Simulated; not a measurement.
Consider the cleavage of the Zn–Al bond: `[NH2][Zn][AlH][Cl]` + H₂S → `[NH2][Zn][SH]` + `[AlH2][Cl]`.

Calculated with an electronic-structure code (gas phase, PBE0-D4/def2-TZVP geometries, no zero-point term in ΔE). CCSD(T)/CBS adds triple-zeta CCSD(T) − MP2 to the extrapolated MP2 energy (def2 sets, frozen cores). This one scheme is used for every species. Functionals use def2-TZVPP. Scalar relativity is left out up to krypton. One conformer a species, not always the lowest.

`[NH2][Zn][AlH][Cl]`:

Cartesian coordinates in Å:
```
N -0.336 -2.097 -0.621
Zn -0.066 -0.398 -0.025
Al 0.399 1.878 0.751
Cl 0.614 3.371 -0.733
H -0.630 -2.855 -0.025
H -0.538 -2.322 -1.582
H 0.556 2.422 2.234
```

H₂S:

```xyz
3

S     0.157    0.520   -0.298
H    -0.059    0.216    0.991
H    -0.098   -0.736   -0.693
```

`[NH2][Zn][SH]`:

Cartesian coordinates in Å:
```
N -0.858 -0.947 0.828
Zn -0.098 0.199 -0.354
S 0.636 1.556 -1.861
H -0.476 -1.880 0.895
H -1.041 -0.609 1.762
H 1.837 1.681 -1.270
```

`[AlH2][Cl]`:

Cartesian coordinates in Å:
```
Al 0.137 0.001 0.083
Cl -1.660 -0.010 -0.998
H 0.735 1.401 0.487
H 0.787 -1.392 0.428
```

```json
{"level": "B97M-V", "ΔE (kJ/mol)": "-60.6"}
{"level": "r2SCANh-D4", "ΔE (kJ/mol)": "-54.7"}
{"level": "CAM-B3LYP", "ΔE (kJ/mol)": "-53.7"}
{"level": "MP2/def2-SVP", "ΔE (kJ/mol)": "-58.1"}
```

Question: What does CCSD(T)/CBS give? (An estimate is asked.)

Answer: the program gave: -57.9 kJ/mol. The listed levels differ from it by -2.7, 3.2, 4.2, -0.2 kJ/mol.

Largest T1 diagnostic among the species: 0.015.

From BLYP to BHLYP (50 % exact exchange), in def2-TZVPP and without D4, ΔE moves by −11.1 kJ/mol. Leaving LDA and LC-ωPBE aside and taking each functional with its dispersion term where it has one, the values, not all of them listed here, spread over 17.6 kJ/mol, from B97M-V to PBE-D4. At CCSD(T), def2-SVP lies +8.6 kJ/mol from the extrapolated value and def2-TZVPP +4.3 kJ/mol.

Wall-clock times of runs on species here (3 to 7 atoms): CCSD(T)/def2-SVP single point (2 runs), 0.15 to 0.2 s each; PBE-D4/def2-TZVPP single point (4 runs), 0.2 to 3.1 s each; PBE0-D4/def2-TZVPP single point (4 runs), 0.25 to 4.1 s each; r2SCANh-D4/def2-TZVPP single point (4 runs), 0.4 to 8 s each; B97M-V/def2-TZVPP single point (4 runs), 0.55 to 12 s each; PBE0-D4/def2-TZVP vibrational analysis (4 runs), 2.9 s to 2.1 min each. They ran on 2 to 4 threads of Arm Neoverse V1 or Arm Neoverse V2 (where recorded). Some hosts were shared, so the times are rough. The program was a development build.
